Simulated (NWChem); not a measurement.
|  | SMILES | formula | geometry optimised at |
|---|---|---|---|
| A | O[Si](F)(F)Cl | SiHOClF2 | PBE0/def2-SVP |
| B | [PbH][NH2] | PbNH3, singlet | PBE0/def2-SVP |
| C | C[S][Cd][Cl] | CH3CdClS | PBE0/def2-SVP |
| D | [NH2][Cd][I] | CdNH2I | PBE0/def2-SVP |

Rank by lowest singlet excitation energy, lowest first, as NWChem gives it at B3LYP/def2-SVP, TDA; def2 core potentials past Kr. Flexible species stand in one conformer each, which need not be the lowest.

B (3.47 eV), C (3.73 eV), D (4.20 eV), A (8.41 eV)
